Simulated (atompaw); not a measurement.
# Tm: variants of one PAW (atompaw) potential

Base potential:

* Element: Tm (Z = 69)
* Generator: atompaw 4.2.0.5
* Type: PAW
* Functional: PBEsol
* Relativity: scalar-relativistic
* Frozen core: [Kr] 4d10
* Valence charge: 23
* Reference configuration: 4f13 5s2 5p6 5d0 6s1.5 6p0.5
* Partial waves: 5s (bound): rc 1.50 bohr; 6s (bound): rc 3.00 bohr; 5p (bound): rc 1.85 bohr; 6p (bound): rc 3.00 bohr; 5d (bound, empty): rc 3.00 bohr; 5d channel at 1.1 Ry: rc 3.00 bohr; 4f (bound): rc 0.65 bohr; 4f channel at 0.35 Ry: rc 0.65 bohr
* Local potential: vpsmatchnc scheme with l = 4 at 0.5 Ry, radius 2.55 bohr
* Core correction: smooth core density matched at 1.70 bohr
* Augmentation charge: sinc compensation charge, radius 2.80 bohr; PAW radius 3.00 bohr; waves and projectors: custom polynom vanderbiltortho

All-electron outer shells of the reference configuration (PBEsol, scalar-relativistic, ld1.x):

| shell | level (eV) | outermost node (bohr) | outermost maximum (bohr) |
| --- | --- | --- | --- |
| 4p | -326.76 | 0.26 | 0.49 |
| 4d | -172.27 | 0.24 | 0.50 |
| 5s | -54.25 | 0.59 | 1.10 |
| 5p | -27.76 | 0.64 | 1.26 |
| 6s | -4.35 | 1.49 | 3.29 |
| 4f | -3.93 | – | 0.50 |
| 6p | -1.47 | 1.83 | 4.61 |
| 5d | -1.36 | 0.72 | 2.05 |

Cutoffs, loose and tight: the cutoffs (Ry, on a coarse ladder) from which the occupation-weighted sum of valence levels, in a spherical-Bessel basis at the reference potential, stays within 10 and 1 mRy of its value at 400 Ry. They see the waves, projectors and local potential, not the compensation charge or the core. A dash means not determined.

A true bound ghost makes a file unfit for plane-wave use even where its test errors are small: the radial tests pick states by their node count and pass the ghost by.

Cutoffs are not given where the Bessel-basis levels miss the radial ones by over 6 mRy, ghosts where they miss by over 20 mRy; a channel whose overlap is not positive is not tested.

| change | outcome | cutoff, loose | cutoff, tight | bound ghosts |
| --- | --- | --- | --- | --- |
| base | generated | – | – | none |
| all radii scaled by about 0.83 (s 1.24, p 1.54, d 2.48, f 0.54 bohr); local potential vpsmatchnc scheme with l = 4 at 0.5 Ry, radius 2.12 bohr; augmentation sinc compensation charge, radius 2.32 bohr; PAW radius 2.48 bohr; waves and projectors: custom polynom vanderbiltortho; core correction smooth core density matched at 1.40 bohr | generated | – | – | none |
| all radii scaled by about 0.92 (s 1.38, p 1.70, d 2.76, f 0.60 bohr); local potential vpsmatchnc scheme with l = 4 at 0.5 Ry, radius 2.34 bohr; augmentation sinc compensation charge, radius 2.56 bohr; PAW radius 2.76 bohr; waves and projectors: custom polynom vanderbiltortho; core correction smooth core density matched at 1.56 bohr | generated | – | – | none |
| all radii scaled by about 1.09 (s 1.64, p 2.02, d 3.28, f 0.72 bohr); local potential vpsmatchnc scheme with l = 4 at 0.5 Ry, radius 2.80 bohr; augmentation sinc compensation charge, radius 3.06 bohr; PAW radius 3.28 bohr; waves and projectors: custom polynom vanderbiltortho; core correction smooth core density matched at 1.86 bohr | generated | over 300 Ry | over 300 Ry | none |
| all radii scaled by about 1.21 (s 1.82, p 2.24, d 3.64, f 0.78 bohr); local potential vpsmatchnc scheme with l = 4 at 0.5 Ry, radius 3.10 bohr; augmentation sinc compensation charge, radius 3.40 bohr; PAW radius 3.64 bohr; waves and projectors: custom polynom vanderbiltortho; core correction smooth core density matched at 2.06 bohr | generated | over 300 Ry | over 300 Ry | p |
| all radii scaled by about 1.29 (s 1.94, p 2.38, d 3.88, f 0.84 bohr); local potential vpsmatchnc scheme with l = 4 at 0.5 Ry, radius 3.28 bohr; augmentation sinc compensation charge, radius 3.62 bohr; PAW radius 3.88 bohr; waves and projectors: custom polynom vanderbiltortho; core correction smooth core density matched at 2.20 bohr | generated | 300 Ry | over 300 Ry | s |

Q: What comes out with this change to the base: all radii scaled by about 0.78 (s 1.16, p 1.44, d 2.34, f 0.50 bohr); local potential vpsmatchnc scheme with l = 4 at 0.5 Ry, radius 1.98 bohr; augmentation sinc compensation charge, radius 2.18 bohr; PAW radius 2.34 bohr; waves and projectors: custom polynom vanderbiltortho; core correction smooth core density matched at 1.32 bohr?

A: outcome: failed: atompaw: The overlap operator has at least one negative eigenvalue!. Cause: the overlap operator built from these waves and projectors is not positive definite.

Reading the sweep of the scale of all radii (base = 1) (base included, trends over the rows without a ghost): Bound ghosts are found at 1.21, 1.29. The generation fails at 0.78.

Time and hardware: 7 timed runs behind this (1 unconverged or failed) lasted 62 to 74 s of wall time each (median 68 s), on one thread (processor not recorded).
